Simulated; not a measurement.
An input meant for [FeCp(C6H5CCH)]+ (C₁₃H₁₁Fe⁺) (charge 1, singlet; scaled by 1.25).

```yaml
crystal:
  periodic: [false, false, false]
  atoms:
    - {symbol: Fe, position_ang: [0.178228, 0.452760, 0.215248]}
    - {symbol: C, position_ang: [0.800506, 1.764519, 2.333679]}
    - {symbol: C, position_ang: [1.658311, 0.197134, 2.295303]}
    - {symbol: C, position_ang: [0.432625, -1.102580, 2.233856]}
    - {symbol: C, position_ang: [-1.182493, -0.338743, 2.235242]}
    - {symbol: C, position_ang: [-0.955413, 1.433524, 2.297073]}
    - {symbol: H, position_ang: [1.383580, 2.996980, 2.355324]}
    - {symbol: H, position_ang: [3.010915, 0.024283, 2.279872]}
    - {symbol: H, position_ang: [0.682764, -2.440875, 2.150799]}
    - {symbol: H, position_ang: [-2.376053, -0.994184, 2.157985]}
    - {symbol: H, position_ang: [-1.946893, 2.369649, 2.284736]}
    - {symbol: C, position_ang: [-0.464028, -1.185090, -1.722171]}
    - {symbol: C, position_ang: [-1.114339, -2.838997, -1.647317]}
    - {symbol: C, position_ang: [-1.668333, -4.253983, -1.615441]}
    - {symbol: C, position_ang: [-1.562235, 0.227917, -1.699148]}
    - {symbol: C, position_ang: [-0.909576, 1.871642, -1.670406]}
    - {symbol: C, position_ang: [0.842583, 2.138543, -1.648719]}
    - {symbol: C, position_ang: [1.943493, 0.749780, -1.669567]}
    - {symbol: C, position_ang: [1.302196, -0.898059, -1.698449]}
    - {symbol: H, position_ang: [-2.160935, -5.507242, -1.602729]}
    - {symbol: H, position_ang: [-2.908824, 0.018079, -1.612320]}
    - {symbol: H, position_ang: [-1.762736, 2.933102, -1.560901]}
    - {symbol: H, position_ang: [1.340358, 3.404474, -1.525877]}
    - {symbol: H, position_ang: [3.290939, 0.945985, -1.557232]}
    - {symbol: H, position_ang: [2.145373, -1.968617, -1.608854]}
basis:
  gaussian: {orbitals: def2-mTZVPP}
total_charge: 1
magnetization: {spin_polarized: true, initial_magnetization: 6}
hamiltonian: {xc: {name: rPW86-PBE}, dispersion: d3bjatm}
scf: {omitted_lower_state_checks: [starts]}
output: {forces: true}
```

```sh
$ dft run in.yaml --threads 2 --pin off --events-out ev --progress --plain --max-ram 32768MiB --backend cuda --devices 0, --max-vram 18GiB
```

Output, abridged:

```
Functional definition: rPW86-PBE
3390 factors; their error is unknown
mean field evaluation 1: about -47923.9394 eV, gradient 2.1e2 eV
mean field evaluation 2: about -44416.8890 eV, gradient 5.4e2 eV
mean field evaluation 4: about -44576.0241 eV, gradient 5.4e2 eV
mean field evaluation 8: about -48060.0983 eV, gradient 4.6e0 eV
mean field evaluation 16: about -48062.1048 eV, gradient 6.2e-2 eV
mean field evaluation 32: about -48062.1054 eV, gradient 2.3e-5 eV
mean field -48062.10537435 eV, -1766.2497948421 hartree, gradient 2.1e-6 eV, S^2 12.047211; 0 other end points of the search recorded, 0 dependent functions left out
reference -48062.10554302 eV, -1766.2498010409 hartree; 60, 54 occupied and 275, 281 virtual orbitals, 3390 factors
Total energy: -48062.99743502 eV, -1766.2825774673 hartree
Atom 0 at     0.178228     0.452760     0.215248 Å, force    -0.005862    -0.065012     0.639268 eV/Å
Atom 1 at     0.800506     1.764519     2.333679 Å, force    -1.154793    -2.271047    -0.511504 eV/Å
Atom 2 at     1.658311     0.197134     2.295303 Å, force    -2.538398     0.329806    -0.407832 eV/Å
Atom 3 at     0.432625    -1.102580     2.233856 Å, force    -0.487801     2.525007    -0.261244 eV/Å
Atom 4 at    -1.182493    -0.338743     2.235242 Å, force     2.232458     1.266803    -0.288535 eV/Å
Atom 5 at    -0.955413     1.433524     2.297073 Å, force     1.906684    -1.753418    -0.318143 eV/Å
Atom 6 at     1.383580     2.996980     2.355324 Å, force    -1.943198    -4.104458    -0.104888 eV/Å
Atom 7 at     3.010915     0.024283     2.279872 Å, force    -4.500396     0.570129     0.014465 eV/Å
Atom 8 at     0.682764    -2.440875     2.150799 Å, force    -0.833865     4.449254     0.230800 eV/Å
Atom 9 at    -2.376053    -0.994184     2.157985 Å, force     3.972783     2.179565     0.216145 eV/Å
Atom 10 at    -1.946893     2.369649     2.284736 Å, force     3.296021    -3.116303    -0.000480 eV/Å
Atom 11 at    -0.464028    -1.185090    -1.722171 Å, force    -0.728759    -0.890111     0.197085 eV/Å
Atom 12 at    -1.114339    -2.838997    -1.647317 Å, force    -1.738919    -4.467115     0.080849 eV/Å
Atom 13 at    -1.668333    -4.253983    -1.615441 Å, force     2.402695     6.127198    -0.161030 eV/Å
Atom 14 at    -1.562235     0.227917    -1.699148 Å, force     1.004146     1.425496     0.649737 eV/Å
Atom 15 at    -0.909576     1.871642    -1.670406 Å, force     0.389204    -2.041003     0.328193 eV/Å
Atom 16 at     0.842583     2.138543    -1.648719 Å, force    -0.173770    -1.043501     0.483878 eV/Å
Atom 17 at     1.943493     0.749780    -1.669567 Å, force    -1.884241    -0.975763     0.401805 eV/Å
Atom 18 at     1.302196    -0.898059    -1.698449 Å, force     0.688631     1.615956     0.509290 eV/Å
Atom 19 at    -2.160935    -5.507242    -1.602729 Å, force     1.755146     4.472346    -0.076818 eV/Å
Atom 20 at    -2.908824     0.018079    -1.612320 Å, force     4.442122     0.684009    -0.264328 eV/Å
Atom 21 at    -1.762736     2.933102    -1.560901 Å, force     2.775717    -3.534356    -0.335772 eV/Å
Atom 22 at     1.340358     3.404474    -1.525877 Å, force    -1.656245    -4.226731    -0.389480 eV/Å
Atom 23 at     3.290939     0.945985    -1.557232 Å, force    -4.427624    -0.691882    -0.347332 eV/Å
Atom 24 at     2.145373    -1.968617    -1.608854 Å, force    -2.791736     3.535134    -0.284128 eV/Å
Dipole moment:    -0.010125    -0.048282     0.188349 e Å
Checks for a lower state left out: starts
```

In this input the spin is set far too high (6 unpaired electrons typed, 0 in the singlet as meant). The run converged. The result belongs to that input, not to the species as meant.

Cost: the calculation behind this (25 atoms in its input) needed 19 s on one NVIDIA H100 GPU, with 2 threads of AMD EPYC 7R13. The host and GPU were shared, and the program was a development build.
